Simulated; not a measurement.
RhCl tetraazaporphyrin (C16H8ClN8Rh), relaxed as a singlet with RKS PBE-D4/def2-SVP, starting from the force-field geometry. Force threshold 0.03 eV/Å.

In the def2 sets Rh takes a core potential; there is no spin–orbit coupling. Single mean-field runs in def2-SVP are fitted with def2-universal-jkfit. The restricted singlet is unstable towards broken spin symmetry in Hartree–Fock (as tested in another run); at PBE-D4/def2-SVP this wasn't settled.

Start:

```xyz
34

C    -2.181   -3.535   -1.125
C    -1.894   -3.836    0.237
C    -1.145   -2.811    0.774
N    -0.647   -2.737    2.083
C     0.097   -1.687    2.623
C     0.598   -1.622    3.940
C     1.280   -0.411    4.071
C     1.236    0.267    2.861
N     1.803    1.527    2.585
C     1.785    2.211    1.334
C     2.325    3.439    1.063
C     2.049    3.756   -0.267
C     1.312    2.713   -0.817
N     0.797    2.655   -2.123
C     0.064    1.611   -2.695
C    -0.452    1.526   -3.996
C    -1.131    0.340   -4.116
C    -1.087   -0.344   -2.906
N    -1.678   -1.598   -2.611
C    -1.604   -2.294   -1.413
N    -0.962   -1.838   -0.242
N    -0.334    0.424   -2.003
N     1.112    1.769    0.165
N     0.502   -0.529    1.962
H    -2.746   -4.147   -1.795
H    -2.223   -4.735    0.716
H     0.455   -2.369    4.711
H     1.789   -0.073    4.986
H     2.919    4.062    1.742
H     2.377    4.655   -0.765
H    -0.308    2.263   -4.777
H    -1.624   -0.009   -5.034
Rh   -0.294    0.162    0.094
Cl   -2.190    1.195    0.740
```

Task: Estimate the energy that the relaxation releases and the steps that it takes.

Result: 3.38 eV, in 6 steps; 40 s on 2 threads of AMD EPYC 7R13 on a shared host and a share (18 GiB) of an NVIDIA H100 80GB HBM3. No frequencies were taken in this run, so the end may be a saddle point.

Task: Does the start keep its bonding and symmetry?

Result: By distances, no bond broke or formed. The bond that changes most is N24–Rh33, from 2.14 to 1.98 Å (atoms count from 1). Point group C4v at the start, C4v at the end, both within 0.05 Å; within 0.015 Å the end is C2v.

Task: Predict the relaxed structure.

Result: 
```xyz
34

C    -2.168   -3.468   -1.090
C    -1.889   -3.781    0.214
C    -1.103   -2.682    0.767
N    -0.662   -2.631    2.022
C     0.063   -1.630    2.517
C     0.559   -1.573    3.889
C     1.244   -0.395    4.026
C     1.184    0.295    2.740
N     1.732    1.484    2.500
C     1.681    2.103    1.323
C     2.289    3.402    1.048
C     2.011    3.715   -0.256
C     1.225    2.616   -0.809
N     0.757    2.579   -2.054
C     0.051    1.569   -2.556
C    -0.458    1.518   -3.924
C    -1.143    0.340   -4.061
C    -1.069   -0.357   -2.780
N    -1.636   -1.536   -2.533
C    -1.558   -2.169   -1.365
N    -0.906   -1.743   -0.226
N    -0.321    0.408   -1.908
N     1.070    1.654    0.169
N     0.482   -0.495    1.853
H    -2.728   -4.041   -1.837
H    -2.167   -4.672    0.788
H     0.386   -2.365    4.626
H     1.766    0.006    4.901
H     2.859    3.970    1.792
H     2.297    4.601   -0.833
H    -0.283    2.309   -4.661
H    -1.662   -0.063   -4.937
Rh    0.005   -0.003   -0.002
Cl   -1.908    1.034    0.654
```
Bond lengths: 16 × C–N 1.33 to 1.38 Å; 12 × C–C 1.37 to 1.46 Å; 4 × N–Rh 1.98 Å; 1 × Cl–Rh 2.27 Å; 8 × C–H 1.10 Å.
